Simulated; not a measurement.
# A barrier at the coupled-cluster level

Start structure (C₂H₆FSi, doublet), relaxed at PBE0-D4/def2-TZVP:

```xyz
10
angstrom
H 1.2926 -0.2190 1.0556
Si 1.8471 -1.0886 -0.0061
F 0.8190 -1.1036 -1.2366
C -1.4336 1.2328 0.7989
C -1.8423 0.8914 -0.3890
H 2.0021 -2.4811 0.4769
H 3.1420 -0.5626 -0.4991
H -1.7718 1.8424 1.6240
H -1.2663 0.2296 -1.0314
H -2.7888 1.2588 -0.7932
```

The step: SiH₃F ([F][SiH3]) + C₂H₃ ([CH][CH2]) → SiH₂F ([F][SiH2]) + C₂H₄ (C=C); bonds formed: H1–C4; bonds broken: H1–Si2. Basis: def2-TZVPP and def2-QZVPP; cores frozen in the correlated methods; orbitals are unrestricted. Extrapolation: Hartree–Fock as exp(−7.88 √X), correlation as X^−2.97. Energies below are by CCSD(T) at an estimated basis limit (MP2 extrapolated from triple and quadruple zeta, plus CCSD(T) − MP2 in triple zeta).

(1) What are the electronic barrier and the energy of the step, from the start structure to the end structure? (To be estimated.)

No T1 diagnostic of these runs exceeds 0.031. ⟨S²⟩ of the unrestricted Hartree–Fock references: 0.75 to 0.96 (a pure state has 0.75). The unrestricted reference is spin-contaminated, which hurts MP2 most. The start structure is not quite a true minimum (one mode of 41i cm⁻¹). The end structure is not quite a true minimum (one mode of 34i cm⁻¹).

Answers

(1) By the calculation: Barrier 0.311 eV; step energy -0.819 eV (downhill); reverse barrier, their difference, 1.129 eV. Barrier and step energy count from the start structure, the reverse barrier from the end structure.

The saddle point: One imaginary mode of 572i cm⁻¹.
| pair | start (Å) | saddle (Å) | end (Å) |
| --- | --- | --- | --- |
| H1–C4 | 3.10 | 1.67 | 1.09 |
| H1–Si2 | 1.48 | 1.57 | 3.31 |

Zero-point energy (harmonic, PBE0-D4): ZPE is 1.758 eV at the start and 1.716 eV at the saddle, so the barrier goes from 0.311 to 0.269 eV.

Radical steps of this kind take place in plasma deposition and etching.

Labels in which every atom is bracketed show which atoms are joined, not bond orders.

For scale, one of the runs: CCSD(T)/def2-TZVPP, 219 basis functions, launched by `dft run in.yaml --threads 8 --pin off --events-out ev --progress --plain --max-ram 19148MiB`. The run took 41 s on 8 CPU threads of an AMD EPYC 9R45 (shared host), with 9 GiB of host memory at its peak.
